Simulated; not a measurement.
```yaml
crystal:
  periodic: [false, false, false]
  atoms:
    - {symbol: Sn, position_ang: [-0.652269, 1.956451, -1.056880]}
    - {symbol: Sn, position_ang: [-0.485001, 1.611720, 2.783445]}
    - {symbol: Sn, position_ang: [2.267126, 0.062976, 0.471252]}
    - {symbol: Sn, position_ang: [0.875496, -1.127417, -2.924472]}
    - {symbol: Sn, position_ang: [-2.605506, -0.705009, 1.000857]}
    - {symbol: Sn, position_ang: [-0.252875, -2.867024, 0.032150]}
    - {symbol: S, position_ang: [2.006330, -2.467422, -0.988932]}
    - {symbol: S, position_ang: [-0.005246, -0.970435, 1.931707]}
    - {symbol: S, position_ang: [-1.416912, -0.807438, -1.416007]}
    - {symbol: S, position_ang: [-2.541224, 1.798564, 1.184413]}
    - {symbol: S, position_ang: [1.790882, 1.030708, -1.951554]}
    - {symbol: S, position_ang: [1.019210, 2.484326, 0.934031]}
basis:
  gaussian: {orbitals: def2-TZVP, initial_orbitals: start.molden}
hamiltonian: {xc: pbe0, dispersion: d4}
scf: {omitted_lower_state_checks: [starts]}
output: {orbitals: {seedname: orbitals}}
```

The file start.molden holds the orbitals of an earlier run on this structure, at another level or in another basis.

```sh
$ dft run in.yaml --threads 4 --pin off --events-out ev --progress --plain --max-ram 6963MiB
```

**Question.** Does this run fit into the memory that it is given?

**Answer.** No. It has 522 basis functions, and the program plans for 9 GiB where 7 GiB are given.

Timing: the PBE0-D4/def2-TZVP single point behind this (12 atoms in its input) lasted 25 s of wall time on 4 threads of Arm Neoverse V2. The host was shared, and the program was a development build.
